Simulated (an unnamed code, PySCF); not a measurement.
Spin gap between two states, R1 and P1; the higher of the two is an excited state, each structure at its B3LYP-D3(BJ)/def2-TZVP stationary point, reached from a drawn start; harmonic modes at that level show minima.
R1, C4FeO4 (SMILES [C-]#[O+].[C-]#[O+].[C-]#[O+].[C-]#[O+].[Fe]) (charge 0, multiplicity 3):
```csv
atom,x (Å),y (Å),z (Å)
Fe,0.0000,0.0000,0.4220
C,1.8030,0.0000,0.9367
O,2.9080,0.0000,1.2044
C,-1.8030,0.0000,0.9367
O,-2.9080,0.0000,1.2044
C,0.0000,1.3930,-0.7963
O,0.0000,2.2426,-1.5558
C,0.0000,-1.3930,-0.7963
O,0.0000,-2.2426,-1.5558
```
P1, C4FeO4 (SMILES [C-]#[O+].[C-]#[O+].[C-]#[O+].[C-]#[O+].[Fe]) (charge 0, multiplicity 1, Z-matrix in Å and degrees):
```
Fe
C 1 1.7897
O 2 1.1436 1 170.62
C 1 1.7897 2 130.56 3 0.02
O 4 1.1436 1 170.62 2 0.01
C 1 1.8258 2 94.15 3 -99.04
O 6 1.1380 1 174.33 2 -114.38
C 1 1.8258 2 94.14 3 99.07
O 8 1.1380 1 174.33 2 114.40
```

```csv
level,spin gap (kcal/mol),cost
SVWN5/def2-TZVPPD,-9.03,×0.6
PBE/def2-TZVPPD,-1.18,×1
PBE-D3(BJ)/def2-TZVPPD,-1.32,×1
BLYP-D4/def2-TZVPPD,-0.46,×1
revPBE-D4/def2-TZVPPD,0.16,×0.8
r2SCAN/def2-TZVPPD,7.20,×0.3
r2SCAN-D3(BJ)/def2-TZVPPD,7.18,×0.3
B97M-V/def2-TZVPPD,8.91,×0.5
B3LYP-D4/def2-TZVPPD,7.80,×0.6
PBE0/def2-TZVPPD,10.40,×0.5
PBE0-D4/def2-TZVPPD,10.28,×0.5
BHLYP-D3(BJ)/def2-TZVPPD,22.17,×1
CAM-B3LYP-D3(BJ)/def2-TZVPPD,10.84,×0.8
wB97X-V/def2-TZVPPD,10.58,×1
wB97M-V/def2-TZVPPD,11.46,×2
B2PLYP-D4/def2-TZVPPD,-10.18,×1
MP2/def2-QZVPPD,-121.25,×20
SCS-MP2/def2-TZVPPD,-106.43,-
CCSD(T)/def2-SVPD,6.86,×10
"MP2/CBS(def2-TZVPPD, def2-QZVPPD) + ΔCCSD(T)/def2-SVPD",-13.59,×40
```

P less R. No zero-point or thermal terms; singlets are restricted closed shells; open shells are unrestricted; no spin–orbit coupling. One arrangement of each flexible species, with no search for the lowest. No counterpoise correction.

Correlated levels freeze the cores. CBS: X⁻³ extrapolation of the correlation energy, Hartree–Fock from the larger set.

Doubts at one or more of the structures used: a spin-contaminated determinant (BHLYP-D3(BJ)/def2-TZVPPD, B2PLYP-D4/def2-TZVPPD, MP2/def2-QZVPPD, SCS-MP2/def2-TZVPPD, CCSD(T)/def2-SVPD, MP2/CBS(def2-TZVPPD, def2-QZVPPD) + ΔCCSD(T)/def2-SVPD); T1 above 0.05 (CCSD(T)/def2-SVPD, MP2/CBS(def2-TZVPPD, def2-QZVPPD) + ΔCCSD(T)/def2-SVPD); a doubt about the state reached (CCSD(T)/def2-SVPD, MP2/CBS(def2-TZVPPD, def2-QZVPPD) + ΔCCSD(T)/def2-SVPD).

Programs: the unnamed code with Gaussian orbitals; PySCF for the D3/D4 terms. No computed number here is a measurement.

Costs are rough ratios of core time to PBE/def2-TZVPPD (about 5 min over the structures, on one shared machine); a dash marks a level with no comparable run of its own.
